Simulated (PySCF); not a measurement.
**Ionisation energy of Np⁸¹⁺ by level of theory**

Np⁸¹⁺ [Ne] 3s2 → Np⁸²⁺ [Ne] 3s1 [3s1/2^1, M_J = 1/2], as a difference of total energies. Computed with PySCF 2.14 in an uncontracted even-tempered set (17 s from 34 bohr⁻², ratio 2.4; 15 p from 44 bohr⁻², ratio 2.4; 4 d from 140 bohr⁻², ratio 2.6; 4 f from 210 bohr⁻², ratio 2.6), with the two-component X2C-1e Hamiltonian. Correlated levels: 1s2 frozen; the 50 highest virtual spinors dropped. "Screened" scales the spin-orbit matrix elements by Boettger's factors to mimic the two-electron term; Breit and QED terms are absent.

```
                    method  ionisation energy (eV)
           GHF (spin-free)                 12336.6
          GMP2 (spin-free)                 12339.6
 GHF (screened spin-orbit)                 12333.8
GMP2 (screened spin-orbit)                 12337.8
```

Q: How much does correlation contribute at GMP2 (screened spin-orbit)?

A: 12337.8 − (12333.8) = 4.0 eV, measured against GHF (screened spin-orbit).

Breit and QED terms and the two-electron picture change are absent.

For comparison: 12320 ± 160 eV (theoretical estimate listed by NIST; NIST Atomic Spectra Database, ionization energies).
